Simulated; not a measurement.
The numbers below are computed, except where a source is named.
Effect of the nuclear size on neutral flerovium, [Rn] 5f14 6d10 7s2 7p2. Level of theory: Dirac Kohn-Sham, LDA (Slater exchange, Perdew-Wang correlation), spin-unpolarised, spherical densities, finite nucleus; open shells fill j = l - 1/2 first; Fermi nuclear charge, rms radius 6.1 fm (a radial shooting solver on a logarithmic mesh with Libxc functionals). The rms radius is varied about that value; shifts are against it.

[
 {"rms radius (fm)": "5.0721", "total energy shift (eV)": "-1050", "density at nucleus (e/bohr^3)": "4.999e+07", "1s1/2 shift (meV)": "-371000", "2s1/2 shift (meV)": "-81100", "5p1/2 shift (meV)": "-324", "6s1/2 shift (meV)": "-423", "6p1/2 shift (meV)": "-59.5", "7s1/2 shift (meV)": "-48.9", "7p1/2 shift (meV)": "1.25"},
 {"rms radius (fm)": "5.9144", "total energy shift (eV)": "-194", "density at nucleus (e/bohr^3)": "4.305e+07", "1s1/2 shift (meV)": "-68200", "2s1/2 shift (meV)": "-14900", "5p1/2 shift (meV)": "-59.9", "6s1/2 shift (meV)": "-77.7", "6p1/2 shift (meV)": "-11.0", "7s1/2 shift (meV)": "-8.98", "7p1/2 shift (meV)": "0.227"},
 {"rms radius (fm)": "6.1036", "total energy shift (eV)": "0", "density at nucleus (e/bohr^3)": "4.175e+07", "1s1/2 shift (meV)": "0.000", "2s1/2 shift (meV)": "0.000", "5p1/2 shift (meV)": "0.000", "6s1/2 shift (meV)": "0.000", "6p1/2 shift (meV)": "0.000", "7s1/2 shift (meV)": "0.000", "7p1/2 shift (meV)": "0.000"},
 {"rms radius (fm)": "6.5125", "total energy shift (eV)": "420", "density at nucleus (e/bohr^3)": "3.92e+07", "1s1/2 shift (meV)": "148000", "2s1/2 shift (meV)": "32200", "5p1/2 shift (meV)": "130", "6s1/2 shift (meV)": "168", "6p1/2 shift (meV)": "23.9", "7s1/2 shift (meV)": "19.4", "7p1/2 shift (meV)": "-0.489"},
 {"rms radius (fm)": "7.5807", "total energy shift (eV)": "1520", "density at nucleus (e/bohr^3)": "3.379e+07", "1s1/2 shift (meV)": "535000", "2s1/2 shift (meV)": "116000", "5p1/2 shift (meV)": "473", "6s1/2 shift (meV)": "607", "6p1/2 shift (meV)": "86.9", "7s1/2 shift (meV)": "69.9", "7p1/2 shift (meV)": "-1.75"}
]

Slopes of the eigenvalues against <r^2> in GHz/fm^2, as finite differences over the two radii next to the reference (eigenvalue slopes, not the field-shift constants of lines): 1s1/2 7020000, 2s1/2 1530000, 5p1/2 6170, 6s1/2 7990, 6p1/2 1130, 7s1/2 923, 7p1/2 -23.3.

Run times: 5 timed runs behind this took 0.38 to 0.4 s of wall time each (median 0.39 s), on one thread (processor not recorded).
